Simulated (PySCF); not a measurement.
# Steps of a relaxation of [Lu(CN)2]+

[Lu(CN)2]+ (singlet). PySCF 2.14.0, RKS PBE0, Lu def2-SVP with ECP28, C def2-SVP, N def2-SVP; non-relativistic Hamiltonian with scalar-relativistic core potentials where named; density fitting; no spin-orbit coupling. Origin of the start: template. Columns: position (Å) and force (eV/Å). Energies are counted from the last step; some of the 14 steps are shown. Forces carry noise of the integration grid, about 0.01 to 0.03 eV/Å.

Run from Python with OMP_NUM_THREADS=4. Where DIIS fails, smearing, a level shift and second-order steps follow.
It took 2.5 min on 4 threads of Intel(R) Xeon(R) Processor @ 2.50GHz (Skylake/Cascade Lake), on a shared host, from the converged density of the start.

```xyz
5
step 0  E = 0.597 eV
Lu    0.0000    0.0000   -0.2817     0.00    0.00    1.51
C     2.1721    0.0000    0.6904    -1.71    0.00   -0.55
N     3.2401    0.0000    1.1683    -0.36    0.00   -0.21
C    -2.1721    0.0000    0.6904     1.71    0.00   -0.55
N    -3.2401    0.0000    1.1683     0.36    0.00   -0.21
```

```xyz
5
step 4  E = 0.014 eV
Lu    0.0000    0.0000   -0.4544     0.00    0.00    0.30
C     1.8449    0.0000    0.7301    -0.42    0.00   -0.26
N     2.9050    0.0000    1.2149     0.15    0.00    0.10
C    -1.8449    0.0000    0.7301     0.42    0.00   -0.26
N    -2.9050    0.0000    1.2149    -0.15    0.00    0.10
```

```xyz
5
step 9  E = 0.001 eV
Lu    0.0000    0.0000   -0.5432     0.00    0.00    0.03
C     1.7809    0.0000    0.6987     0.16    0.00    0.06
N     2.7886    0.0000    1.2907    -0.16    0.00   -0.08
C    -1.7809    0.0000    0.6987    -0.16    0.00    0.06
N    -2.7886    0.0000    1.2907     0.16    0.00   -0.08
```

Question: Where does the relaxation end?

Answer: It converges at step 13 in C2v:
```xyz
5
step 13  E = 0
Lu    0.0000    0.0000   -0.5549
C     1.7808    0.0000    0.6869
N     2.7690    0.0000    1.3083
C    -1.7808    0.0000    0.6869
N    -2.7690    0.0000    1.3083
```

Question: How did the contacts change?

Answer: 
| contact | start (Å) | end (Å) |
| --- | --- | --- |
| Lu1–C2 (CN) | 2.380 | 2.171 |
| Lu1–C4 (CN) | 2.380 | 2.171 |
